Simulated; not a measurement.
Relaxation of CH5AlBrCl (9 atoms, charge 0, multiplicity 1), to a largest force component of 0.03 eV/Å in at most 50 steps.

Computed with RKS PBE/def2-SVP.

```xyz
9
Properties=species:S:1:pos:R:3:forces:R:3
Al -0.123 0.714 -0.456 -0.10 0.89 0.53
H 0.118 -0.191 2.136 0.20 -1.88 0.28
C 1.642 0.076 -0.957 0.03 -0.02 -0.04
H 1.691 -1.032 -0.965 -0.01 0.03 0.00
H 1.892 0.432 -1.980 -0.02 -0.01 0.04
H 2.416 0.469 -0.267 0.00 0.00 0.00
Cl -1.905 -0.319 -0.932 0.00 0.00 0.00
Br -0.385 2.838 0.576 0.08 -0.75 -0.54
H 0.044 0.517 2.000 -0.17 1.75 -0.27
```

**Question.** Where does it end, and by what steps?

**Answer.** It converged. The force dipped under the threshold on the way, but the program's further checks kept it going. After 15 steps the energy has fallen by 0.147 eV; H2 moved furthest, 0.52 Å.

| step | energy less start (eV) | largest force component (eV/Å) | accepted |
| --- | --- | --- | --- |
| 0 | 0.0000 | 1.877 | yes |
| 1 | -0.1175 | 0.596 | yes |
| 2 | -0.1319 | 0.381 | yes |
| 3 | -0.1386 | 0.087 | yes |
| 4 | -0.1421 | 0.110 | yes |
| 5 | -0.1434 | 0.063 | yes |
| 6 | -0.1438 | 0.018 | yes |
| 7 | -0.1445 | 0.075 | yes |
| 8 | -0.1446 | 0.198 | yes |
| 9 | -0.1454 | 0.062 | yes |
| 10 | -0.1458 | 0.033 | yes |
| 11 | -0.1351 | 0.657 | no |
| 12 | -0.1465 | 0.045 | yes |
| 13 | -0.1471 | 0.006 | yes |
| 14 | -0.0988 | 1.200 | no |
| 15 | -0.1472 | 0.015 | yes |

```xyz
9
Properties=species:S:1:pos:R:3
Al -0.094 0.806 -0.327
H -0.166 -0.334 1.730
C 1.646 0.126 -0.872
H 1.701 -0.977 -0.765
H 1.824 0.366 -1.941
H 2.469 0.585 -0.288
Cl -1.862 -0.323 -0.669
Br -0.370 2.966 0.344
H 0.242 0.289 1.942
```

Whether the end is a true minimum wasn't checked by a vibrational analysis.

The run took 27 s on 2 threads of Arm Neoverse V2 (shared host), peak memory 0.15 GiB.
